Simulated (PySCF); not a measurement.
C₂H₇OSi, SMILES C[SiH](C)[O] (connectivity only; charge and spin as stated), charge -1, multiplicity 1. Atoms are numbered in the order given.

```xyz
11

C      0.1653    -0.8708    -1.5100
Si    -0.3008     0.2320     0.0000
C      0.1653    -0.8708     1.5100
O      0.3103     1.7023     0.0000
H     -0.3244    -1.8598    -1.4557
H      1.2565    -1.0291    -1.5570
H     -0.1420    -0.3884    -2.4524
H     -1.8351     0.1376     0.0000
H      1.2565    -1.0291     1.5570
H     -0.1420    -0.3884     2.4524
H     -0.3244    -1.8598     1.4557
```
Charge -1, spin multiplicity 1.

The structure is a stationary point at B3LYP-D3(BJ)/def2-SVPD. The spin state was assumed, not searched. The isomer is the one that the SMILES or the coordinates give; other isomers of the formula were not compared.

The numbers are results of PBE/def2-SVPD run with PySCF, not measurements.

Mulliken values depend strongly on the basis, most of all with diffuse functions as here. ESP charges are fitted to the potential on shells at 1.4 to 2.0 van der Waals radii. Atomic charges (e):

| atom | IAO | ESP fit | meta-Löwdin | Mulliken |
|---|---|---|---|---|
| C1 | -0.74 | -0.71 | -0.59 | -0.02 |
| Si2 | 1.05 | 1.21 | 0.89 | 0.39 |
| C3 | -0.74 | -0.71 | -0.59 | -0.02 |
| O4 | -1.02 | -1.03 | -0.98 | -1.17 |
| H5 | 0.11 | 0.10 | 0.08 | -0.01 |
| H6 | 0.12 | 0.12 | 0.08 | -0.07 |
| H7 | 0.13 | 0.10 | 0.09 | -0.09 |
| H8 | -0.26 | -0.38 | -0.23 | 0.17 |
| H9 | 0.12 | 0.12 | 0.08 | -0.07 |
| H10 | 0.13 | 0.10 | 0.09 | -0.09 |
| H11 | 0.11 | 0.10 | 0.08 | -0.01 |
